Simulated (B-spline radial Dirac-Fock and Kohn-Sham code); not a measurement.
How the binding energies of Hs⁹²⁺ add up

System: the Hs⁹²⁺ ion in the configuration [Ne] 3s2 3p4 (predicted ground configuration); nuclear rms radius 5.9666 fm (A = 269).

Input file task.json (cfg lists n, l and occupation; rrms is the nuclear radius in fm):

```json
{"items": [{
  "Z": 108,
  "q": 92,
  "cfg": [[1, 0, 2], [2, 0, 2], [2, 1, 6], [3, 0, 2], [3, 1, 4]],
  "A": 269,
  "rrms": 5.9666,
  "do": ["binding"]
}]}
```

Launch: `python xray_run.py task.json out`

The computed values come from a B-spline atomic structure program: multi-electron Dirac-Fock with separately optimised hole states, Breit and Lamb-shift corrections added in first order. The model has no electron correlation. Energies are counted from the vacuum level. Subshells whose hole state is unreliable or did not converge are left out.

All terms are in eV, carry their sign (relaxation lowers the binding energy) and add up to the binding energy; ⟨r⟩ is the mean radius of the orbital in the initial state.

```
  subshell  −ε (Koopmans)  relaxation    Breit      QED  binding energy  ⟨r⟩ (bohr)
    K (1s)       184099.6      -46.69  -846.53  -462.28        182744.1       0.011
   L1 (2s)        44284.2       -9.14  -112.91   -87.75         44074.4       0.043
L2 (2p1/2)        43337.5      -13.29  -187.52   -16.43               ?       0.034
   M1 (3s)        17457.6       -1.04   -28.50   -22.63         17405.5       0.108
 M2,3 (3p)        15468.5       -1.02   -28.23    -5.12         15434.1       0.118
```

Q: Which binding energy belongs in the row of L2 (2p1/2)?

A: 43120.2 eV, the sum of the terms in that row (to rounding).

For the deepest level, K (1s), the Breit terms make up -0.463 % of the binding energy, QED -0.253 % and orbital relaxation -0.026 %.

Going to the tabulated ground configuration of the next ion removes an electron from M2,3 (3p), computed at 15434.1 eV. NIST lists 14600 ± 400 eV as the ionisation energy of this species (theoretical), -834.09 eV from the computed value. Where a p, d or f shell is open in either ion the computed value averages over both j values and all terms, while the table refers to the lowest levels; that difference holds spin-orbit splitting (largest in heavy or highly charged ions), term energies where several electrons share open shells, and correlation, and it can reach 10 % or more.
